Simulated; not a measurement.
Results of a calculation; reference values are marked as such.
Og, configuration [Rn] 5f14 6d10 7s2 7p6 (a chosen configuration; the ground configuration is not known). Code: a radial shooting solver on a logarithmic mesh with Libxc functionals. Model: Dirac Kohn-Sham, exchange-only PBE, spin-unpolarised, spherical densities, finite nucleus; Fermi nuclear charge, rms radius 6.14 fm (estimated from 0.836 A^(1/3) + 0.57 fm).

Radial electron density D(r) = 4 pi r^2 rho(r):

```
   r/bohr * D(r) (the largest magnitude, 241, reaches the edge; | marks zero)
 0.001114 |                         *
 0.001533 |                                 *
 0.002112 |                                        *
 0.002908 |                                               *
 0.004005 |                                                   *
 0.005515 |                                                   *
 0.007595 |                                               *
  0.01046 |                                          *
   0.0144 |                                          *
  0.01984 |                                                 *
  0.02732 |                                                      *
  0.03762 |                                                 *
  0.05181 |                                             *
  0.07135 |                                                      *
  0.09825 |                                                    *
   0.1353 |                                        *
   0.1863 |                                            *
   0.2566 |                                 *
   0.3534 |                   *
   0.4866 |                  *
   0.6702 |           *
   0.9229 |      *
    1.271 |   *
     1.75 | *
     2.41 |*
    3.319 *
    4.571 *
    6.295 *
    8.669 *
```

D(r) has 5 maxima, at r = 0.00470, 0.0278, 0.0817, 0.194, 0.442 bohr, and minima at 0.0124, 0.0490, 0.141, 0.377 bohr, inside which lie 2.36, 10.38, 30.20, 63.88 electrons.

The calculation behind this took 0.29 s on one thread (processor not recorded).
